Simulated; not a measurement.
# What each rung costs, and what it gives

Saddle point of C4H13SSn, doublet (C₄H₁₂Sn ([CH3][Sn]([CH3])([CH3])[CH3]) + HS → C₄H₁₁Sn ([CH2][Sn]([CH3])([CH3])[CH3]) + H₂S; bonds formed: H1–S7; bonds broken: H1–C2), PBE0-D4/def2-TZVP structure:

```
19
angstrom
H -1.8652 0.3645 1.4119
C -0.8320 -0.8750 1.4206
Sn 0.4468 -0.1656 -0.1375
C -0.7316 0.0183 -1.9145
C 1.2375 1.7243 0.4773
C 2.0225 -1.5977 -0.4258
S -2.8298 1.4365 1.3641
H -0.5428 -0.7936 2.4666
H -1.5422 -1.6797 1.2407
H -1.1910 -0.9383 -2.1681
H -1.5156 0.7594 -1.7546
H -0.1089 0.3386 -2.7511
H 1.9043 2.1241 -0.2879
H 0.4174 2.4259 0.6337
H 1.7973 1.6183 1.4076
H 2.6843 -1.2623 -1.2258
H 2.6048 -1.7085 0.4895
H 1.6052 -2.5677 -0.6978
H -3.5610 0.7783 0.4512
```

Barriers are electronic and count from the start structure reached by relaxing down the imaginary mode. Spin–orbit coupling is left out.

Computed with an electronic-structure code (basis: as named in each row); correlated methods freeze the cores; orbitals are unrestricted. Filled d shells of the heavier atoms are correlated. Core potentials replace the inner electrons of the atoms past krypton. The def2 sets are not built for correlating such inner shells, so the correlated values are less sure here. B3LYP uses VWN-RPA correlation. Extrapolation: Hartree–Fock as exp(−7.88 √X), correlation as X^−2.97.

Times are rough, for one single point on 4 threads of a shared host (AMD EPYC 7R13), with one NVIDIA H100 (or a share of it) where marked.

The estimate by CCSD(T) at an estimated basis limit (MP2 extrapolated from triple and quadruple zeta, plus CCSD(T) − MP2 in triple zeta) is 0.699 eV.

```tsv
method	basis	time (s)	barrier (eV)	method less estimate
SPW92	def2-SVP	2	0.286	-0.413
PBE-D4	def2-SVP	3	0.449	-0.250
BHLYP-D4	def2-TZVPP	4 (H100)	0.746	0.047
CAM-B3LYP-D4	def2-TZVPP	4 (H100)	0.685	-0.013
B3LYP-D4	def2-TZVPP	4 (H100)	0.599	-0.100
PBE-QIDH	def2-TZVPP	4 (H100)	0.679	-0.020
BLYP-D4	def2-TZVPP	4 (H100)	0.496	-0.203
SPW92	def2-TZVPP	4 (H100)	0.242	-0.457
PBE0-D4	def2-SVP	4	0.590	-0.108
PBE-D4	def2-TZVPP	4 (H100)	0.420	-0.279
PBE0-D4	def2-TZVPP	4 (H100)	0.549	-0.150
r2SCAN0-D4	def2-TZVPP	5 (H100)	0.560	-0.138
CCSD(T)	def2-SVP	6 (H100)	0.881	0.182
wB97X-V	def2-TZVPP	6 (H100)	0.697	-0.002
r2SCAN-D4	def2-TZVPP	6 (H100)	0.451	-0.248
wB97M-V	def2-TZVPP	6 (H100)	0.716	0.017
B2PLYP	def2-TZVPP	6 (H100)	0.694	-0.004
B97M-V	def2-TZVPP	8 (H100)	0.589	-0.110
RPA on PBE	def2-TZVPP	8 (H100)	0.821	0.122
MP2	def2-QZVPP	9 (H100)	0.751	0.052
wB97M-V	def2-SVP	14	0.753	0.055
CCSD(T)	def2-TZVPP	100 (H100)	0.740	0.041
```

All methods are single points on the PBE0-D4 structures.

The T1 diagnostic stays at or below 0.013. ⟨S²⟩ of the unrestricted Hartree–Fock references: 0.76 to 0.78 (a pure state has 0.75).

Labels in which every atom is bracketed show which atoms are joined, not bond orders.
